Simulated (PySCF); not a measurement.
The PySCF input:
```python
from pyscf import gto, scf, dft

mol = gto.M(
    atom='''
Cl    2.075346    0.354900    0.018240
C     0.583097   -0.366983   -0.001026
C    -0.583097    0.366983    0.001026
Cl   -2.075346   -0.354900   -0.018240
H     0.558084   -1.455093   -0.015529
H    -0.558084    1.455093    0.015529
''',
    basis='aug-cc-pvdz',
    charge=1,
    spin=1,
    verbose=4,
)

mf = dft.UKS(mol)
mf.xc = 'b3lyp'
mf.kernel()
mf.analyze()
```

What does this run give for the HOMO energy, number of basis functions, total energy, nuclear repulsion energy, <S^2>?


```
Property                            Value
-------------------------  --------------
HOMO energy                     -13.90 eV
number of basis functions             118
total energy               -997.491339 Ha
nuclear repulsion energy      178.7439 Eh
<S^2>                               0.753
```

These values belong to the state on which the SCF converged, which isn't shown to be the lowest.

Roughly what does it cost on one core?

about 15 core-seconds (a rough figure).
